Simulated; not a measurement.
Computed with an electronic-structure code on PBE0-D4/def2-TZVP structures; ΔE is electronic, products minus reactants. CCSD(T)/CBS is the MP2 limit (def2-TZVPP, def2-QZVPP) plus CCSD(T) − MP2 in def2-TZVPP, frozen cores. This one scheme is used for every species. DFT in def2-TZVPP. For Ge outer-core shells are correlated without core-valence functions, which leaves a few kJ/mol of doubt a bond. Scalar relativity is left out up to krypton.

Consider the silylene formation by 1,1-elimination: `C[SiH](Cl)[GeH3]` → `[CH3][GeH3]` + `[SiH]Cl`.

`C[SiH](Cl)[GeH3]`:

Z-matrix (Å, degrees):
```
C
Si 1 1.862
H 1 1.092 2 110.9
H 1 1.092 2 110.5 3 -120.3
H 1 1.094 2 110.0 3 119.9
Cl 2 2.070 1 108.9 3 61.8
Ge 2 2.379 1 112.6 3 -57.7
H 2 1.487 1 110.5 3 178.5
H 7 1.538 2 110.1 1 58.5
H 7 1.540 2 110.3 1 -60.9
H 7 1.536 2 110.8 1 178.9
```

`[CH3][GeH3]`:

```xyz
8

C     0.101    0.157    1.019
Ge   -0.089   -0.139   -0.902
H    -0.085    1.204    1.260
H    -0.611   -0.459    1.569
H     1.110   -0.101    1.343
H    -1.511    0.229   -1.364
H     0.168   -1.617   -1.245
H     0.917    0.726   -1.681
```

`[SiH]Cl`:

```xyz
3

Si    0.361   -0.741   -0.046
Cl    0.743    1.238    0.457
H    -1.104   -0.496   -0.411
```

| species | ωB97M-V energy (Eh) |
| --- | --- |
| `C[SiH](Cl)[GeH3]` | -2868.91420 |
| `[CH3][GeH3]` | -2118.56722 |
| `[SiH]Cl` | -750.26216 |

(1) Work out ΔE.

Largest T1 diagnostic among the species: 0.013.

Answers

(1) ΔE = (-2118.56722) + (-750.26216) − (-2868.91420) = 0.08482 Eh = +222.7 kJ/mol. CCSD(T)/CBS gives +229.8 kJ/mol.

In def2-TZVPP, CCSD(T) changes the Hartree–Fock value by +14.9 kJ/mol (the triples alone add +3.0 kJ/mol) and MP2 changes it by +31.0 kJ/mol. From PBE to PBE0 (25 % exact exchange), in def2-TZVPP and without D4, ΔE moves by +12.0 kJ/mol. The D4 term adds +17.2 kJ/mol with B3LYP and +9.6 kJ/mol with PBE0; it sums over pairs of atoms, weighted by their polarisabilities, and B3LYP, whose exchange is more repulsive, gets the larger term.

B3LYP here is the variant with VWN-RPA as its local correlation; programs differ in this.

Wall times of runs on species here (3 to 11 atoms): PBE0-D4/def2-TZVPP single point (3 runs), 0.91 to 3.3 s each on 2 to 4 threads; wB97M-V/def2-TZVPP single point (3 runs), 5.5 to 12 s each on 2 to 4 threads; PBE0-D4/def2-TZVP relaxation (3 runs), 5.5 to 24 s each on 2 to 4 threads; CCSD(T)/def2-QZVPP single point, 16 s on 2 threads; CCSD(T)/def2-TZVPP single point (3 runs), 2.2 s to 2.6 min each on 2 to 4 threads; PBE0-D4/def2-TZVP vibrational analysis (3 runs), 11 s to 2.2 min each on 2 to 4 threads. The processor was Arm Neoverse V2 (where recorded). Some hosts were shared, so the times are rough. The program was a development build.
